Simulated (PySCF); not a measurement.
CH₉FGe₂Si.
Structure used (PBE0-D3(BJ)/def2-SVP), in Å, numbered top down from 1:
```
atom  x, y, z in Å
C1    -2.005    0.667    0.161
Si2   -1.067   -0.730    0.994
Ge3    0.859   -1.276   -0.303
Ge4    2.130    0.778   -0.542
F5     0.992    2.061   -0.126
H6    -2.350    0.364   -0.839
H7    -2.882    0.964    0.756
H8    -1.333    1.532    0.051
H9    -1.909   -1.957    1.152
H10   -0.579   -0.326    2.349
H11    0.490   -1.794   -1.708
H12    1.759   -2.332    0.370
H13    2.611    1.121   -1.965
H14    3.285    0.928    0.467
```

Method used: core-valence-separated Tamm–Dancoff BHandHLYP/aug-pcX-1 (pcseg-1 on H, def2-SVPD on Si, def2-SVPD on Ge) in PySCF, non-relativistic, gas phase, PBE0-D3(BJ)/def2-SVP geometry. No empirical shift is added; at this level the pattern usually sits a few eV under experiment.

The lowest roots of each edge with f over 0.003 (five at most, numbered afresh; weaker and dark ones are left out), with transition dipoles (au) in the frame of the coordinates:

```tsv
root	edge	E (eV)	f	μx	μy	μz
1	C	285.52	0.0188	-0.0153	0.0435	-0.0237
2	C	285.81	0.0235	-0.0159	-0.0046	-0.0555
3	C	285.94	0.0290	0.0528	-0.0285	-0.0232
4	C	286.29	0.0032	0.0152	0.0115	0.0092
5	C	286.31	0.0050	0.0053	0.0219	0.0143
6	F	682.97	0.0212	-0.0221	0.0265	0.0086
7	F	685.37	0.0034	-0.0074	0.0114	0.0040
8	F	685.50	0.0063	0.0067	-0.0019	0.0181
9	F	685.88	0.0057	-0.0155	-0.0092	0.0038
```

**Question.** Molecules are fixed in this frame and the field points along (0, 1, 1)/√2. What effective strengths 3 f cos²θ do the roots have (θ between field and μ)?

**Answer.** root 1 (C1): 0.004, root 2 (C1): 0.038, root 3 (C1): 0.028, root 4 (C1): 0.005, root 5 (C1): 0.014, root 6 (F5): 0.031, root 7 (F5): 0.006, root 8 (F5): 0.007, root 9 (F5): 0.001. Root 2 is the strongest. Averaged over all orientations cos²θ is 1/3, which gives f back.

 The BHandHLYP/aug-pcX-1 (pcseg-1 on H, def2-SVPD on Si, def2-SVPD on Ge) calculation is non-relativistic and has no spin–orbit coupling, an omission that weighs most on germanium.

One conformer stands for the species.

Cost: the PySCF run behind this (14 atoms in its input) needed 24 s on one thread (processor not recorded).
